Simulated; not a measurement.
Values are calculated unless marked as measured or tabulated.
All-electron atom: neutral iron in [Ar] 3d6 4s2.

Code: a radial shooting solver on a logarithmic mesh with Libxc functionals. Model: scalar-relativistic Kohn-Sham, SOGGA, spin-unpolarised, spherical densities, finite nucleus; Fermi nuclear charge, rms radius 3.7377 fm.

Energy parts (eV):
total: -34587.620
kinetic: 35000.428
electron-nucleus: -82751.747
Hartree: 14636.989
exchange-correlation: -1473.289

Orbitals (lengths in bohr, moments of r in powers of bohr; <r^-3> diverges for s and p1/2; r(max) is where P^2 peaks):
| orbital | occ. | eigenvalue (eV) | <1/r> | <r^-3> | r(max) | <r^4> |
|---|---|---|---|---|---|---|
| 1s | 2 | -6991.378 | 25.96 | - | 0.03829 | 0.00005446 |
| 2s | 2 | -818.6710 | 5.554 | - | 0.2226 | 0.01240 |
| 2p | 6 | -697.8238 | 5.451 | 480.2 | 0.1798 | 0.009477 |
| 3s | 2 | -93.6981 | 1.746 | - | 0.7010 | 0.9411 |
| 3p | 6 | -59.8449 | 1.605 | 59.86 | 0.7133 | 1.339 |
| 3d | 6 | -7.4218 | 1.206 | 4.901 | 0.7111 | 9.494 |
| 4s | 2 | -5.2069 | 0.4366 | - | 2.415 | 187.9 |
| 4p | 0 | -1.2235 | 0.2931 | 1.727 | 3.301 | 1187 |

The highest occupied level is 4s at -5.207 eV. Summed over all electrons, <r^2> = 38.66 bohr^2, which gives a Langevin (diamagnetic) susceptibility term of -30.6 x 10^-6 cm^3/mol. The electron density at the nucleus is 1.518e+04 e/bohr^3 (large components only). The density falls to 0.001 e/bohr^3 at r = 4.45 bohr. For comparison, the ionisation energy in NIST's Atomic Spectra Database is 7.902 eV (measured). In exact Kohn-Sham theory the highest level is minus the ionisation energy, but local and semilocal functionals leave it too shallow, through self-interaction and a potential that decays too fast; potentials with the right tail come closer.

Beside tabulated values, note that spin-unpolarised runs miss the spin-polarisation part of the exchange energy of open shells.

Cost: the run behind this took 0.13 s of wall time on one thread (processor not recorded).
